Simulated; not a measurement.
The gradient vanishes at this geometry of C2H7FSi (point group C1).

```xyz
11

C     -0.2513    -0.2134    -0.6278
Si     1.4520     0.1628     0.0175
F      1.7752    -0.7940     1.2661
C     -1.3697     0.0065     0.3890
H     -0.4052     0.4159    -1.5136
H     -0.2578    -1.2469    -0.9918
H      1.5464     1.5627     0.5080
H      2.4933    -0.0855    -1.0123
H     -2.3491    -0.2193    -0.0394
H     -1.3945     1.0421     0.7377
H     -1.2392    -0.6307     1.2665
```
Charge 0, spin multiplicity 1.

A frequency calculation with PBE0/def2-TZVP, restricted as run follows. What does it show?

Minimum. Vibrational wavenumbers (cm⁻¹): 84, 160, 217, 309, 579, 638, 721, 748, 856, 902, 960, 986 (the lowest ones). Another start of this set ends 15.0 kcal/mol lower at this level (C[SiH](C)F; Cs).
